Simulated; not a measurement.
Species: 1-iodocyclopenta-1,3-diene, C5H5I, charge 0, multiplicity 1. 
Structure (B3LYP-D3(BJ)/def2-TZVP minimum search):
```
C
C 1 1.3429
H 2 1.0793 1 126.48
C 2 1.4652 3 125.18 1 -180.00
C 4 1.3437 2 109.76 3 180.00
H 5 1.0793 4 126.96 2 -180.00
H 4 1.0807 5 126.26 6 0.00
C 1 1.5016 2 110.19 3 -180.00
H 8 1.0949 1 111.65 2 -120.50
H 8 1.0949 9 106.43 1 122.07
I 1 2.0820 2 127.04 3 0.00
```
Charge 0, spin multiplicity 1.

Wanted: vertical triplet-singlet gap (E(triplet) - E(singlet); each state is the SCF solution reached for its spin; for the triplet the Hartree-Fock reference is unstable and T1 is 0.022; for the singlet the Hartree-Fock reference is unstable and T1 is 0.012), in kJ/mol. Cores are frozen in the correlated levels unless marked. UHF or UKS for open shells. No spin-orbit coupling. The frozen core is the preceding noble-gas configuration, with the filled d and f shells of earlier blocks. In def2 rows, elements after Kr have scalar-relativistic effective core potentials. 

```csv
level,program,vertical triplet-singlet gap (kJ/mol)
HF/def2-QZVPPD,unnamed code,231.3
RI-HF/def2-TZVPPD,unnamed code,231.8
SVWN5/def2-TZVPD,unnamed code,302.6
PBE/def2-TZVPD,unnamed code,285.1
r2SCAN/def2-TZVPD,unnamed code,271.1
B3LYP/def2-TZVPD,unnamed code,289.5
PBE0/def2-TZVPD,unnamed code,286.8
BHLYP/def2-TZVPD,unnamed code,286.6
CAM-B3LYP/def2-TZVPD,unnamed code,297.1
wB97M-V/def2-TZVPD,unnamed code,316.7
wB97X-V/def2-TZVPD,unnamed code,311.6
B2PLYP/def2-TZVPD,unnamed code,304.7
RI-MP2/def2-TZVPPD,unnamed code,383.3
RI-MP2/def2-QZVPPD,unnamed code,385.2
CCSD/def2-SVPD,unnamed code,309.2
CCSD/def2-TZVPPD,unnamed code,307.3
CCSD(T)/def2-SVPD,unnamed code,312.6
CCSD(T)/def2-TZVPPD,unnamed code,311.6
```
